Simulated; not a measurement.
Values are calculated unless marked as measured or tabulated.
All-electron atom: C3+ in [He] 2s(up 0.625, down 0.375) (fractional occupations, a model configuration). Level of theory: scalar-relativistic Kohn-Sham, LDA (Slater exchange, Perdew-Wang correlation), spin-polarised, spherical densities, finite nucleus; Fermi nuclear charge, rms radius 2.4702 fm (a radial shooting solver on a logarithmic mesh with Libxc functionals).

Unscreened Slater integrals over Kohn-Sham orbitals (cm^-1). They are taken over the spin-up orbitals.

| integral | value |
|---|---|
| F0(2s,2s) | 154530 |
| F0(2s,1s) | 216270 |
| G0(2s,1s) | 18936 |
| F0(1s,1s) | 763730 |

Run time: the calculation behind this took 0.03 s on one thread (processor not recorded).
